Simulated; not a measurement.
Program: an electronic-structure code.

Input:

```yaml
crystal:
  lattice:
    - [7.398, 0.0, 0.0]
    - [-3.699, 6.406856, 0.0]
    - [0.0, 0.0, 11.0]
  atoms:
    - { symbol: C, position: [-0.0082016, -0.00793135, 0.07672119] }
    - { symbol: C, position: [0.2160008, 0.10417241, 0.07605755] }
    - { symbol: C, position: [-0.00592317, 0.32616719, 0.07724282] }
    - { symbol: C, position: [0.21378074, 0.43604192, 0.0767282] }
    - { symbol: C, position: [-0.0074639, 0.65723099, 0.07714355] }
    - { symbol: C, position: [0.21529799, 0.76861275, 0.07700994] }
    - { symbol: C, position: [0.32735993, -0.00719987, 0.0766246] }
    - { symbol: C, position: [0.54700523, 0.10259601, 0.07711892] }
    - { symbol: C, position: [0.32583269, 0.32384102, 0.07591851] }
    - { symbol: C, position: [0.54861644, 0.43530988, 0.07659602] }
    - { symbol: C, position: [0.32513919, 0.65882194, 0.07701514] }
    - { symbol: C, position: [0.54937744, 0.77090457, 0.07706669] }
    - { symbol: C, position: [0.65918499, -0.00947717, 0.07730055] }
    - { symbol: C, position: [0.88195626, 0.10186391, 0.07716383] }
    - { symbol: C, position: [0.65844321, 0.32542822, 0.07718941] }
    - { symbol: C, position: [0.88273709, 0.43761007, 0.07740041] }
    - { symbol: C, position: [0.6607858, 0.65957076, 0.07696161] }
    - { symbol: C, position: [0.88041954, 0.7693564, 0.07702311] }
    - { symbol: S, position: [0.31628318, 0.22476352, 0.40831341] }
    - { symbol: H, position: [0.46465105, 0.26892189, 0.32318438] }
    - { symbol: H, position: [0.21500151, 0.29043823, 0.33422027] }
basis:
  ecutwfc: 420.0
kpoints:
  mp_grid: { grid: [2, 2, 1] }
hamiltonian:
  xc: pbe
  dispersion: d3bj
  pseudopotentials: { kind: paw, paw: { folder: soft_1 } }
scf:
  occupations: { method: gaussian, width: 0.05 }
  lower_state_search: "off"
  max_iter: 84
neb:
  images: 3
  f_tol: 0.05
  max_iterations: 8
  order_check: false
  spring: 100.0
  optimiser: fire
  final_atoms:
    - { symbol: C, position: [-0.00598794, -0.02306602, 0.07308333] }
    - { symbol: C, position: [0.21510367, 0.08750189, 0.0727577] }
    - { symbol: C, position: [-0.00587858, 0.3083937, 0.07248161] }
    - { symbol: C, position: [0.21483971, 0.41866129, 0.07228008] }
    - { symbol: C, position: [-0.00798183, 0.64149017, 0.07319645] }
    - { symbol: C, position: [0.21695299, 0.7539988, 0.07321255] }
    - { symbol: C, position: [0.32748247, -0.0249714, 0.07316781] }
    - { symbol: C, position: [0.54814323, 0.08537558, 0.07320314] }
    - { symbol: C, position: [0.32541278, 0.30814123, 0.07243025] }
    - { symbol: C, position: [0.55027376, 0.42059332, 0.07296676] }
    - { symbol: C, position: [0.32729289, 0.64362487, 0.07297777] }
    - { symbol: C, position: [0.54836705, 0.75413481, 0.07325117] }
    - { symbol: C, position: [0.65863294, -0.02518258, 0.07326523] }
    - { symbol: C, position: [0.88358022, 0.08730601, 0.07295209] }
    - { symbol: C, position: [0.66059987, 0.31028155, 0.07312228] }
    - { symbol: C, position: [0.8816274, 0.42079929, 0.07298011] }
    - { symbol: C, position: [0.66079733, 0.64162821, 0.07321858] }
    - { symbol: C, position: [0.88147402, 0.75198132, 0.07332867] }
    - { symbol: S, position: [0.14475207, 0.27160802, 0.4066281] }
    - { symbol: H, position: [0.03139799, 0.14627666, 0.31374732] }
    - { symbol: H, position: [0.21075951, 0.44348653, 0.33665808] }
  n_images: 5
```

Launched with:

```bash
$ dft run input.yaml --threads 1 --pin off --max-ram 3072MiB --backend cpu --events-out ev --progress --plain --runs-dir out
```

Q: What happens when this is run?

A: The input was rejected before any iteration.

```
Error: YAML parse error: error: line 69 column 3: unknown field `n_images`, expected one of images, spring, climbing, order_check, relax_end_points, f_tol, exx_force_gate, max_iterations, max_displacement, density_extrapolation, optimiser, initial_path, freeze_fraction, magnetization_jump, magnetization_bend, levels_near_fermi, parallel_images, constraints, final_atoms
  --> <input>:69:3
   |
67 |     - { symbol: H, position: [0.03139799, 0.14627666, 0.31374732] }
68 |     - { symbol: H, position: [0.21075951, 0.44348653, 0.33665808] }
69 |   n_images: 5
   |   ^ unknown field `n_images`, expected one of images, spring, climbing, order_check, relax_end_points, f_tol, exx_force_gate, max_iterations, max_displacement, density_extrapolation, optimiser, initial_path, freeze_fraction, magnetization_jump, magnetization_bend, levels_near_fermi, parallel_images, constraints, final_atoms
70 | checkpoint: { write: ck, compress: false, write_wavefunctions: fals…
```

Run time: the PBE-D3(BJ) path search behind this (21 atoms in its input) lasted 0.03 s of wall time on one thread of Arm Neoverse V2. The host was shared, so the time is rough. The program was a development build.
